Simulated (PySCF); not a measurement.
## PAt: energy against distance

Set-up: basis P def2-SVPD, At def2-SVPD with ECP60; scalar-relativistic core potentials; PySCF 2.14. Energies in eV from P + At in their ground configurations at the same level. State: ³Σ⁻ (triplet), unpaired electrons π ↑↑.

| R (Å) | BHandHLYP |
| --- | --- |
| 2.157 | -0.764 |
| 2.257 | -1.407 |
| 2.357 | -1.755 |
| 2.433 | -1.879 |
| 2.508 | -1.917 |
| 2.583 | -1.892 |
| 2.684 | -1.787 |
| 2.809 | -1.583 |
| 2.959 | -1.286 |
| 3.160 | -0.902 |

Problem. Put a parabola through the three lowest points of the BHandHLYP curve and estimate Re, k and ωe (reduced mass 26.99 u; 1 eV/Å² = 0.16022 mdyn/Å; ωe = 1302.8·√(k/μ) cm⁻¹).

Solution. Through R = 2.433, 2.508, 2.583 Å the second-order coefficient is 5.60 eV/Å², so Re ≈ 2.516 Å, k ≈ 1.79 mdyn/Å and ωe ≈ 336 cm⁻¹. A polynomial fit of higher order to the unrounded BHandHLYP energies gives Re = 2.512 Å, k = 1.77 mdyn/Å, ωe = 334 cm⁻¹; anharmonicity and rounding make the difference.

The higher-order fit for each curve: BHandHLYP: Re = 2.512 Å, ωe = 334 cm⁻¹, De = 1.92 eV.

⟨S²⟩ of the unrestricted solution departs from its pure value on part of the curve, where spin states mix. Spin–orbit coupling is left out, which matters for elements this heavy, above all for dissociation energies. The state is the lowest determinant that a PBE0 search found; another state may lie lower at other levels.
